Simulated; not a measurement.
The numbers below are computed, except where a source is named.
Coulomb parameter of the 6d shell of the lawrencium ion Lr+ in the model configuration [Rn] 5f14 6d1 7s1, as a second difference U = [E(n + 1) + E(n - 1) - 2 E(n)] / (1)^2 with all orbitals relaxed. "Bare": the charge of the atom changes with n. "Screened": the 7s shell takes up the change at fixed total charge, which measures U(6d,6d) + U(7s,7s) - 2 U(6d,7s). Level of theory: scalar-relativistic Kohn-Sham, BLYP, spin-unpolarised, spherical densities, finite nucleus; Fermi nuclear charge, rms radius 5.95 fm (estimated from 0.836 A^(1/3) + 0.57 fm) (a radial shooting solver on a logarithmic mesh with Libxc functionals).

case             configuration  E - E(n) (eV)
start        [Rn] 5f14 6d1 7s1          0.000
bare +1      [Rn] 5f14 6d2 7s1         -4.045
bare -1          [Rn] 5f14 7s1         11.304
screened +1      [Rn] 5f14 6d2          3.697
screened -1      [Rn] 5f14 7s2         -3.526

U(bare) = 7.259 eV, U(screened by 7s) = 0.170 eV, against the Slater integral F0(6d,6d) = 8.976 eV with frozen orbitals.

Cost: 5 timed runs behind this needed 0.15 to 0.17 s of wall time each (median 0.16 s), on one thread (processor not recorded).
